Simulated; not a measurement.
Reaction (ligand exchange at a Zn–O bond): `C#C[O][Zn][CH3]` + `N=CO` → `[CH3][Zn][O]C=N` + `C#CO`

Calculated with an electronic-structure code (gas phase, PBE0-D4/def2-TZVP geometries, no zero-point term in ΔE). CBS: MP2 limit from def2 TZ/QZ plus the TZ coupled-cluster correction, frozen cores. This one scheme is used for every species. Functionals use def2-TZVPP. B3LYP here is the variant with VWN-RPA as its local correlation; programs differ in this. Scalar relativity is left out up to krypton. Each species was taken in one conformer, which may not be the lowest.

**Question.** Is it downhill or uphill in electronic energy at CCSD(T)/CBS, and by how much? (Estimate.)

**Answer.** The calculation gave: Uphill: ΔE = +8.8 kcal/mol.

**Question.** What do these levels give: r2SCANh-D4, r2SCAN0-D4, CAM-B3LYP-D4, PBE, PBE0, B3LYP, r2SCAN0, BHLYP, CAM-B3LYP, SCS-MP2/def2-TZVPP, MP2/def2-QZVPP, SCS-MP2/def2-QZVPP? (Estimate.)

**Answer.** The calculation gave: r2SCANh-D4 9.6, r2SCAN0-D4 9.8, CAM-B3LYP-D4 9.4, PBE 9.1, PBE0 9.7, B3LYP 9.5, r2SCAN0 9.9, BHLYP 10.0, CAM-B3LYP 9.5, SCS-MP2/def2-TZVPP 9.4, MP2/def2-QZVPP 9.3, SCS-MP2/def2-QZVPP 9.3 kcal/mol.

Largest T1 diagnostic among the species: 0.016.

Leaving LDA and LC-ωPBE aside and taking each functional with its dispersion term where it has one, the values, not all of them listed here, spread over 1.2 kcal/mol, from BLYP-D4 to r2SCAN0-D4. From BLYP to BHLYP (50 % exact exchange), in def2-TZVPP and without D4, ΔE moves by +0.9 kcal/mol.

Wall times of runs on species here (5 to 10 atoms): BLYP-D4/def2-TZVPP single point (4 runs), 0.4 to 3.3 s each; CAM-B3LYP-D4/def2-TZVPP single point (4 runs), 0.55 to 7.5 s each; CCSD(T)/def2-TZVPP single point (2 runs), 2.7 to 8 s each; CCSD(T)/def2-QZVPP single point (2 runs), 33 s to 9.2 min each. They ran on 2 to 4 threads of AMD EPYC 7R13 or Arm Neoverse V2. The hosts were shared with other jobs. The program was a development build.
